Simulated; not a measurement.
All-electron atom: neutral actinium in [Rn] 6d1 7s2. Method: scalar-relativistic Kohn-Sham, SCAN, spin-unpolarised, spherical densities, finite nucleus; meta-GGA in the generalised Kohn-Sham scheme; Fermi nuclear charge, rms radius 5.6697 fm; computed with a radial shooting solver on a logarithmic mesh with Libxc functionals.

Local quantities along the radius. ELF = 1/(1 + alpha^2) is the electron localisation function; alpha = (tau - tau_W)/tau_unif compares the Pauli kinetic energy density with that of the uniform gas; 4 pi r^2 rho is in e/bohr; r v_xc is r times the local exchange-correlation potential (hartree bohr, multiplicative part alone); -r V(r) is the screened charge that the Kohn-Sham potential presents (atomic units). tau is taken from the large components.

r (bohr),ELF,alpha,4 pi r^2 rho,r v_xc,-r V(r)
0.0007769,1.000,0.01974,13.14,-0.1498,88.59
0.0009117,1.000,0.02080,16.38,-0.1627,88.50
0.00107,1.000,0.02210,20.33,-0.1777,88.41
0.001256,0.999,0.02372,25.10,-0.1948,88.29
0.001473,0.999,0.02574,30.79,-0.2141,88.16
0.001743,0.999,0.02844,37.88,-0.2370,87.99
0.002045,0.999,0.03174,45.76,-0.2613,87.80
0.0024,0.999,0.03602,54.74,-0.2882,87.59
0.002817,0.998,0.04166,64.76,-0.3176,87.33
0.003305,0.998,0.04924,75.61,-0.3494,87.04
0.003879,0.996,0.05965,86.94,-0.3835,86.70
0.004552,0.995,0.07432,98.22,-0.4198,86.30
0.005342,0.991,0.09553,108.7,-0.4580,85.84
0.006268,0.984,0.1271,117.6,-0.4984,85.32
0.007356,0.970,0.1756,124.0,-0.5425,84.72
0.008633,0.940,0.2517,127.1,-0.5950,84.04
0.01013,0.878,0.3726,126.6,-0.6678,83.29
0.01198,0.753,0.5731,122.8,-0.7517,82.39
0.01406,0.581,0.8487,117.5,0.2341,80.34
0.0165,0.421,1.172,113.1,-0.9216,80.30
0.01937,0.341,1.390,112.6,-0.6706,78.69
0.02273,0.354,1.352,118.4,-0.6816,77.18
0.02667,0.453,1.100,131.3,-0.5865,75.36
0.0313,0.596,0.8231,148.7,-1.113,73.97
0.03673,0.707,0.6445,164.9,-1.029,71.76
0.0431,0.744,0.5864,173.1,-1.107,69.52
0.05058,0.698,0.6577,169.0,-1.171,67.06
0.05936,0.557,0.8915,154.9,-0.4395,63.60
0.06965,0.396,1.234,140.5,-1.214,61.43
0.08174,0.354,1.351,136.9,-1.097,58.14
0.09669,0.474,1.054,148.2,-1.045,54.49
0.1135,0.642,0.7475,162.7,-1.544,51.37
0.1332,0.710,0.6395,163.1,-1.582,47.66
0.1563,0.628,0.7689,142.2,-1.301,43.58
0.1834,0.404,1.214,113.3,-1.703,40.14
0.2152,0.299,1.530,98.62,-1.336,35.85
0.2525,0.447,1.112,105.1,-1.212,31.71
0.2963,0.661,0.7167,116.4,-1.867,28.40
0.3478,0.718,0.6265,110.7,-1.902,24.73
0.4081,0.624,0.7760,85.62,-1.481,21.00
0.4789,0.410,1.200,57.89,-1.876,18.49
0.562,0.319,1.460,41.79,-1.446,15.42
0.6595,0.464,1.076,36.22,-1.254,12.80
0.7802,0.653,0.7294,32.25,-1.657,10.91
0.9156,0.625,0.7739,25.23,-1.353,8.749
1.074,0.453,1.099,17.43,-1.363,7.213
1.261,0.366,1.315,12.06,-1.308,5.869
1.48,0.427,1.159,9.085,-0.9033,4.378
1.736,0.600,0.8162,7.131,-1.599,4.174
2.038,0.644,0.7432,5.210,-1.146,3.008
2.391,0.458,1.087,3.405,-1.118,2.437
2.806,0.308,1.500,2.140,-0.8646,1.774
3.293,0.238,1.791,1.412,-0.9223,1.521
3.864,0.361,1.330,1.013,-0.8446,1.209
4.535,0.476,1.050,0.7145,-0.7893,0.9874
5.364,0.600,0.8171,0.4381,-0.8114,0.9008
6.295,0.498,1.003,0.2251,-0.6323,0.6672
7.387,0.282,1.594,0.09120,0.2730,-0.2619
8.669,0.072,3.593,0.02810,-0.08553,0.08833
10.17,0.009,10.75,0.006522,-0.1712,0.1718
11.94,0.001,41.33,0.001133,-0.1050,0.1051
14.01,0.000,198.5,0.0001468,-0.04825,0.04826

On this mesh the ELF has minima near r = 0.019, 0.082, 0.22, 0.56, 1.3, 3.3 bohr, which separate the shells, and maxima near 0.043 (0.74), 0.13 (0.71), 0.35 (0.72), 0.78 (0.65), 2.0 (0.64), 5.4 (0.60).

Cost: the run behind this took 0.23 s of wall time on one thread (processor not recorded).
